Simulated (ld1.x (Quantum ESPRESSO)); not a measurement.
# Pseudopotential generation for He: TM, PBE, scalar-relativistic.

Input for ld1.x (Quantum ESPRESSO) 7.5:

```
&input
   title='He', zed=2., rel=1, dft='PBE', iswitch=3,
   config='[He] 2p-2',
   nld=2, rlderiv=0.85, eminld=-3.0, emaxld=5.0, deld=0.02
 /
 &inputp
   pseudotype=2, tm=.true., lloc=-1, rcloc=0.65,
   nlcc=.false.,
   file_pseudopw='He.UPF', file_wfcaegen='ae.wfc', file_wfcncgen='nc.wfc', file_beta='beta', file_chi='chi'
 /
2
1S  1  0   2.00   0.00  0.75  0.75  0.0
2P  2  1  -2.00  -0.10  0.65  0.65  0.0
 &test
   configts(1)='1s2'
 /
```

Command:

```bash
ld1.x < He.in > He.out
```

The program printed (shortened: banner, matrices, multipoles, cross overlaps and the repeated all-electron block are left out):

```
Program LD1 v.7.5
     --------------------------- All-electron run ----------------------------

     He
     scalar relativistic calculation

     atomic number is  2.00
     dft =PBE   lsd =0 sic =0 latt =0  beta=0.20 tr2=1.0E-14
     Exchange-correlation= PBE
                           (   1   4   3   4   0   0   0)
     mesh = 985 r(mesh) = 100.16840 a.u. xmin = -7.00 dx = 0.01250
     1 Ry =  13.60569312 eV, c = 137.03599908

     n l     nl                  e(Ry)          e(Ha)          e(eV)
     1 0     1S 1( 2.00)        -1.1586        -0.5793       -15.7639

     final scf error:  5.2E-15 reached in  28 iterations

     Etot =      -5.786174 Ry,      -2.893087 Ha,     -78.724912 eV

     Ekin =       5.712663 Ry,       2.856331 Ha,      77.724739 eV
     Encl =     -13.459996 Ry,      -6.729998 Ha,    -183.132572 eV
     Eh   =       4.053675 Ry,       2.026837 Ha,      55.153052 eV
     Exc  =      -2.092516 Ry,      -1.046258 Ha,     -28.470131 eV

     normalization and overlap integrals

     s(1S/1S) =  1.000000  <r> =   0.9458  <r2> =    1.2546  r(max) =   0.5595

     ------------------------ End of All-electron run ------------------------

     --------------------- Generating NC pseudopotential ---------------------

      Generating local potential from pseudized AE potential:
      Matching radius rcloc =   0.6500

      Local pseudo, rcloc= 0.642 Estimated cut-off energy=    56.89 Ry

      Wfc   1S  rcut= 0.746  Using Troullier-Martins method

      Wfc   2P  rcut= 0.642  Using Troullier-Martins method

     ------------------- End of pseudopotential generation -------------------

     Computing logarithmic derivative in   0.85055
     Computing logarithmic derivative in   0.85055
     Computing the partial wave expansion
     R is outside the sphere for l=    0 j= 0.00
     R is outside the sphere for l=    1 j= 0.00

     ---------------------- Testing the pseudopotential ----------------------

     He
     scalar relativistic calculation

     atomic number is  2.00   valence charge is  2.00
     dft =PBE   lsd =0 sic =0 latt =0  beta=0.20 tr2=1.0E-14
     mesh = 985 r(mesh) = 100.16840 xmin = -7.00 dx = 0.01250

     n l     nl             e AE (Ry)        e PS (Ry)    De AE-PS (Ry)
     1 0     1S   1( 2.00)       -1.15863       -1.15865        0.00002

     eps = 2.9E-16  iter =  4

     Etot =      -5.786174 Ry,      -2.893087 Ha,     -78.724912 eV
     Etotps =    -5.774372 Ry,      -2.887186 Ha,     -78.564332 eV

     Ekin =       5.445054 Ry,       2.722527 Ha,      74.083738 eV
     Encl =     -11.508851 Ry,      -5.754425 Ha,    -156.585889 eV
     Ehrt =       4.039953 Ry,       2.019977 Ha,      54.966362 eV
     Ecxc =      -2.080483 Ry,      -1.040242 Ha,     -28.306419 eV
     Epseu=      -1.670045 Ry,      -0.835023 Ha,     -22.722125 eV

     ---------------------- End of pseudopotential test ----------------------
```

Generation and configuration tests took about 1.4 s on one core of a shared server CPU.
